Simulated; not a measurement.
Gas-phase electronic energies from the program, PBE0-D4/def2-TZVP geometries. CCSD(T)/CBS adds triple-zeta CCSD(T) − MP2 to the extrapolated MP2 energy (def2 sets, frozen cores). DFT in def2-TZVPP. B3LYP here is the variant with VWN-RPA as its local correlation; programs differ in this. For Ge, Se outer-core shells are correlated without core-valence functions, which leaves a few kJ/mol of doubt a bond. Scalar relativity is left out up to krypton. Each species was taken in one conformer, which may not be the lowest.

`S[SiH2][SeH]` + `[SiH3][CH2][GeH2][PH2]` → `P[SiH2][SeH]` + `[SiH3][CH2][GeH2][SH]`  (redistribution)

Question: Is it downhill or uphill in electronic energy at CCSD(T)/CBS, and by how much? (Best estimate.)

Answer: the program gave: Uphill: ΔE = +13.3 kJ/mol.

Question: What do these levels give: ωB97X-V, PBE, B3LYP, SCS-MP2/def2-TZVPP, HF/CBS(def2), CCSD/CBS(def2)? (Estimate.)

Answer: Computed: ωB97X-V 11.2, PBE 13.8, B3LYP 15.3, SCS-MP2/def2-TZVPP 13.6, HF/CBS(def2) 12.8, CCSD/CBS(def2) 13.6 kJ/mol.

Largest T1 diagnostic among the species: 0.012.

The D4 term adds −3.1 kJ/mol with B3LYP and −1.6 kJ/mol with PBE0; it sums over pairs of atoms, weighted by their polarisabilities, and B3LYP, whose exchange is more repulsive, gets the larger term.

Wall-clock times of runs on species here (7 to 13 atoms): PBE0-D4/def2-TZVPP single point (4 runs), 3.7 to 5.5 s each; PBE0-D4/def2-TZVP vibrational analysis (3 runs), 1.9 to 3 min each. They ran on 2 to 4 threads of various AMD EPYC and Arm Neoverse processors. The hosts were shared, and the program was a development build.
